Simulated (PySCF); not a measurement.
## A survey of ²⁹Si NMR shifts

One computed conformer, rapidly exchanging positions averaged, no solvent model, non-relativistic Hamiltonian. Geometry from GFN2-xTB; shieldings: GIAO PBE0/pcSseg-1; PySCF.

Shieldings were converted by a linear fit to measured shifts: ²⁹Si: δ = 279.94 − 0.822σ (rms 8.9 ppm, 72 shifts, 25.8 ppm with the 6 outliers that the fit left out vs TMS, solution or neat liquid). A few per cent of atoms miss by over 2 rms, more outside the fitted compound classes.

(1) Give the ²⁹Si shifts of `O=C([SiH3])O[C@]1(F)CO[SiH2]1`, `O=C(O)[C@@H]1C[Si@H](F)O[SiH2]1`, `O=CO[C@@H]1C[Si@H](F)O[SiH2]1`, `O=C1[C@@H]2[C@@H](S)[C@H]3[C@@H]2[C@@]13S[SiH3]`, `C=N[Si@@H](Cl)C#CC`, `O=C(O)[C@@H]1[SiH2]O[SiH2][C@@H]1F`, `COC[SiH2]SC(C)C`.

(2) Order these by ²⁹Si shift, lowest first.
A. O=CCS[SiH2]c1cccs1
B. C#C/C(SC)=C(\C=O)S[SiH3]
C. Oc1ccc(S)cc1S[SiH3]
D. CO[Si@H](S)CC(C)C

Results:

(1) 
| compound | environment | δ (ppm) |
| --- | --- | --- |
| [O:1]=[C:2]([SiH3:3])[O:4][C@:5]1([F:6])[CH2:7][O:8][SiH2:9]1 | Si9: silicon bonded to C, O, 2 H, in a 4-membered ring | -6.7 |
| [O:1]=[C:2]([SiH3:3])[O:4][C@:5]1([F:6])[CH2:7][O:8][SiH2:9]1 | Si3: silicon bonded to C, 3 H | -73.8 |
| [O:1]=[C:2]([OH:3])[C@@H:4]1[CH2:5][Si@H:6]([F:7])[O:8][SiH2:9]1 | Si6: silicon bonded to C, F, O, H, in a 5-membered ring | -3.0 |
| [O:1]=[C:2]([OH:3])[C@@H:4]1[CH2:5][Si@H:6]([F:7])[O:8][SiH2:9]1 | Si9: silicon bonded to C, O, 2 H, in a 5-membered ring | -12.5 |
| [O:1]=[CH:2][O:3][C@@H:4]1[CH2:5][Si@H:6]([F:7])[O:8][SiH2:9]1 | Si6: silicon bonded to C, F, O, H, in a 5-membered ring | -17.5 |
| [O:1]=[CH:2][O:3][C@@H:4]1[CH2:5][Si@H:6]([F:7])[O:8][SiH2:9]1 | Si9: silicon bonded to C, O, 2 H, in a 5-membered ring | -49.7 |
| O=C1[C@@H]2[C@@H](S)[C@H]3[C@@H]2[C@@]13S[SiH3] | silicon bonded to S, 3 H | -52.9 |
| C=N[Si@@H](Cl)C#CC | silicon bonded to C, Cl, N, H | -42.1 |
| [O:1]=[C:2]([OH:3])[C@@H:4]1[SiH2:5][O:6][SiH2:7][C@@H:8]1[F:9] | Si5: silicon bonded to C, O, 2 H, in a 5-membered ring | -17.3 |
| [O:1]=[C:2]([OH:3])[C@@H:4]1[SiH2:5][O:6][SiH2:7][C@@H:8]1[F:9] | Si7: silicon bonded to C, O, 2 H, in a 5-membered ring | -19.1 |
| COC[SiH2]SC(C)C | silicon bonded to C, S, 2 H | -43.9 |

(2) B (-66.9 ppm, silicon bonded to S, 3 H), C (-47.1 ppm, silicon bonded to S, 3 H), A (-30.2 ppm, silicon bonded to C, S, 2 H), D (1.6 ppm, silicon bonded to C, O, S, H).

Time and hardware: 10 timed runs behind this (PBE0/pcSseg-1 NMR shielding; inputs of 13 to 22 atoms) needed 37 s to 2.2 min of wall time each (median 52 s), on one thread of various Arm Neoverse and Intel Xeon processors. The hosts were shared with other jobs.
